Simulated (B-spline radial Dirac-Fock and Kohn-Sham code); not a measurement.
# Conversion-electron coefficients: Pu, 500 keV

Z = 94 (plutonium), transition energy 500 keV. Model: a Dirac-Hartree-Slater potential of the neutral atom with a Latter tail (no hole, which puts coefficients of high multipoles low close above an edge), finite nucleus with surface currents. Program: a radial finite-basis atomic code. Subshells that would emit electrons below 1 keV are left out.

| subshell | electron energy (keV) | E2 | E3 | E4 | E5 | M4 |
| --- | --- | --- | --- | --- | --- | --- |
| K | 378.21 | 0.0309 | 0.0771 | 0.179 | 0.402 | 2.21 |
| L1 | 476.90 | 0.00592 | 0.0232 | 0.0831 | 0.279 | 0.878 |
| L2 | 477.73 | 0.00825 | 0.0618 | 0.298 | 1.20 | 0.264 |
| L3 | 481.94 | 0.00216 | 0.0110 | 0.0455 | 0.176 | 0.370 |
| M1 | 494.07 | 0.00147 | 0.00619 | 0.0236 | 0.0835 | 0.240 |
| M2 | 494.45 | 0.00224 | 0.0173 | 0.0857 | 0.354 | 0.0768 |
| M3 | 495.44 | 0.000622 | 0.00322 | 0.0135 | 0.0534 | 0.117 |
| M4 | 496.03 | 8.81e-06 | 5.83e-05 | 0.00104 | 0.0112 | 0.00282 |
| M5 | 496.23 | 4.18e-06 | 3.93e-05 | 0.000433 | 0.00330 | 0.00120 |
| total |  | 0.0531 | 0.210 | 0.776 | 2.75 | 4.33 |

Q: For a pure M4 transition, what fraction of decays emits a photon?

A: 1/(1 + α) = 0.188 with the total α = 4.33; the total includes the outer subshells that are not listed.

Values without a named source are computed, but for edge energies of neutral atoms, which are taken from tables.
